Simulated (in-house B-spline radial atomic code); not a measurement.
Binding energies in Db⁶⁺

NIST's tabulated ground configuration is [Rn] 5f13; each binding energy is the energy of the ion with one electron taken from that subshell, relaxed, less that of the parent. Level of theory: Dirac-Hartree-Fock, average of configuration, Fermi nucleus of rms radius 5.95995 fm; calculated with an all-electron radial atomic-structure program (B-spline basis). Energies include first-order Breit, QED and recoil terms.

| subshell | X-ray name | binding energy (eV) | -ε (eV) | relaxation (eV) |
| --- | --- | --- | --- | --- |
| 1s | K | 160811 | 162115.4 | 118.7 |
| 2s | L1 | 31971.6 | 32220.7 | 70.4 |
| 2p1/2 | L2 | 30953.1 | 31214.3 | 77.5 |
| 2p3/2 | L3 | 23477.5 | 23636.7 | 67.9 |
| 3s | M1 | 8542.9 | 8622.6 | 40.5 |
| 3p1/2 | M2 | 8074.2 | 8156.3 | 42.5 |
| 3p3/2 | M3 | 6280.6 | 6336.9 | 37.3 |
| 4s | N1 | 2442.1 | 2472.2 | 19.7 |
| 4p1/2 | N2 | 2220.9 | 2251.0 | 20.1 |
| 4p3/2 | N3 | 1719.6 | 1741.1 | 17.3 |
| 4d3/2 | N4 | 1376.2 | 1396.7 | 17.9 |
| 4d5/2 | N5 | 1290 | 1308.6 | 17.2 |
| 5s | O1 | 659 | 669.7 | 8.0 |
| 5p1/2 | O2 | 563.4 | 573.5 | 7.7 |
| 5p3/2 | O3 | 430 | 436.9 | 6.1 |
| 5d3/2 | O4 | 288.9 | 294.6 | 5.3 |
| 5d5/2 | O5 | 269.1 | 274.1 | 4.9 |
| 6s | P1 | 168.2 | 170.1 | 1.3 |
| 6p1/2 | P2 | 133.9 | 135.5 | 1.2 |
| 6p3/2 | P3 | 107.1 | 107.9 | 0.7 |
| 5f | - | 105.1 | 108.1 | 3.2 |

Relaxation = -ε minus the binding energy without Breit, QED and recoil terms.

Emission lines follow as differences of binding energies, with λ = 12398.42 eV·Å / E:

```csv
line,holes,energy (eV),wavelength (Å)
K-L3,1s → 2p3/2,137333.1,0.09028
K-L2,1s → 2p1/2,129857.5,0.095477
K-M3,1s → 3p3/2,154530.0,0.080233
L1-M3,2s → 3p3/2,25691.0,0.4826
L3-M1,2p3/2 → 3s,14934.6,0.83018
L2-N4,2p1/2 → 4d3/2,29576.9,0.41919
```

What screening constant σ does Moseley's law, E = (3/4)·13.6057 eV·(Z - σ)², need for K-L3?

σ = -11.01.

Moseley's non-relativistic formula needs a falling, then negative, screening constant for heavy elements, because relativity binds the 1s electron more strongly than the formula allows.

What does it cost to remove both a 4p1/2 and a 5p3/2 electron?

2681.6 eV, which is 30.65 eV more than the two single binding energies together.

What does it cost to remove both a 4s and a 4p3/2 electron?

4204.7 eV, which is 43.03 eV more than the two single binding energies together.

What does it cost to remove both a 4p3/2 and a 6p1/2 electron?

1873.9 eV, which is 20.38 eV more than the two single binding energies together.

Run times: 39 timed runs behind this took 1.5 to 2.1 s of wall time each (median 1.6 s), on one thread (processor not recorded).
